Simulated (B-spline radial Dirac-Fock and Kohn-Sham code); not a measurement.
# Elastic scattering of 300 keV electrons by atomic berkelium

The computed values come from an atomic code on a B-spline grid: relativistic (Dirac) partial waves in the static field of the Dirac-Fock atom with Furness-McCarthy exchange, without polarisation or absorption potentials.

The run's input, task.json:

```json
{"items": [{
  "Z": 97,
  "q": 0,
  "cfg": [[1, 0, 2], [2, 0, 2], [2, 1, 6], [3, 0, 2], [3, 1, 6], [3, 2, 10], [4, 0, 2], [4, 1, 6], [4, 2, 10], [4, 3, 14], [5, 0, 2], [5, 1, 6], [5, 2, 10], [5, 3, 9], [6, 0, 2], [6, 1, 6], [7, 0, 2]],
  "A": 247,
  "rrms": 5.8153,
  "do": "elastic",
  "energies": [[300000, 0]],
  "theta": [0, 1, 2, 3, 5, 7, 10, 15, 20, 25, 30, 40, 50, 60, 70, 80, 90, 100, 110, 120, 130, 140, 150, 160, 170, 180]
}]}
```

Launch: `python xray2_run.py task.json out`

```csv
θ (°),dσ/dΩ (Å²/sr),Sherman function
0,654,0.000
1,34.1,0.000
2,4.96,0.000
3,1.41,0.000
5,0.264,0.000
7,0.0837,0.000
10,0.0237,0.001
15,0.00542,0.005
20,0.00189,0.011
25,0.000837,0.019
30,0.000438,0.027
40,0.000169,0.029
50,8.77e-05,0.003
60,5.36e-05,-0.050
70,3.61e-05,-0.124
80,2.57e-05,-0.210
90,1.90e-05,-0.303
100,1.44e-05,-0.397
110,1.11e-05,-0.486
120,8.74e-06,-0.560
130,6.98e-06,-0.607
140,5.69e-06,-0.612
150,4.78e-06,-0.557
160,4.16e-06,-0.432
170,3.81e-06,-0.238
180,3.69e-06,0.000
```

**Question.** What integrated cross sections go with this distribution?

**Answer.** The total elastic cross section is 0.177 Å², the first transport cross section 0.000415 Å² and the second, weighted with (3/2) sin²θ, 0.000944 Å². The mean deflection is ⟨1 − cos θ⟩ = 0.00235, and 0.034 % of the collisions scatter beyond 90°.

Phase shifts modulo π (rad) for κ = −1 to −5: 1.133, -0.024, -0.530, -0.850, -1.082.
